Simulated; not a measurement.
`[CH3][Sn]([NH2])([F])[F]` → `CF` + `[NH2][Sn][F]` at 700 K and 1 bar (stannylene formation by 1,1-elimination).

Isolated molecules relaxed with PBE0-D4/def2-TZVP; ΔE leaves out vibrations. CBS: MP2 limit from def2 TZ/QZ plus the TZ coupled-cluster correction, frozen cores. This one scheme is used for every species. Elements past krypton have def2 core potentials. For Sn outer-core shells are correlated without core-valence functions, which leaves a few kJ/mol of doubt a bond. One conformer a species, not always the lowest.

```
                   species  CCSD(T)/CBS energy (Eh)  H − E (kJ/mol)  S (J/(mol·K))
`[CH3][Sn]([NH2])([F])[F]`               -509.47039           256.0          522.0
                      `CF`               -139.63461           133.6          263.9
            `[NH2][Sn][F]`               -369.78999           114.6          362.4
```

H − E and S are ideal-gas, rigid-rotor, harmonic terms from PBE0-D4/def2-TZVP, for one conformer and one mirror image of each species. 1 Eh = 2625.50 kJ/mol, R = 8.31446 J/(mol·K).

By hand: ΔE, ΔH, ΔS and ΔG.

ΔE = (-139.63461) + (-369.78999) − (-509.47039) = 0.04579 Eh = 120.2 kJ/mol. Δ(H − E) = 133.6 + 114.6 − 256.0 = -7.8, so ΔH = 112.4 kJ/mol. ΔS = 263.9 + 362.4 − 522.0 = 104.3 J/(mol·K). ΔG = 112.4 − 700 × (104.3)/1000 = 39.4 kJ/mol.

By hand: the equilibrium constant, and the temperature at which ΔG would vanish if ΔH and ΔS stayed fixed.

log₁₀ K = −ΔG/(RT ln 10) = -2.9. ΔG = 0 at ΔH/ΔS = 1078 K.

The number of gas molecules changes by +1, which sets the sign of ΔS. A doubt of 5 kJ/mol in ΔE shifts log₁₀ K by 0.4 here. Other conformers and mirror images would add mixing entropy, several J/(mol·K) or more a flexible species. Modes under 60 cm⁻¹, often nearly free rotors, make the harmonic entropy too high. These are equilibria of isolated gas molecules and say nothing of rates. Largest T1 diagnostic: 0.017 (customary marks: 0.02 for closed shells, 0.045 for open ones).

Wall times of runs on species here (5 to 10 atoms): PBE0-D4/def2-TZVP relaxation (3 runs), 4.2 to 75 s each; PBE0-D4/def2-TZVP vibrational analysis (3 runs), 7.5 to 55 s each. They ran on 2 to 4 threads of AMD EPYC 9R45 (where recorded). Some hosts were shared, and the program was a development build.
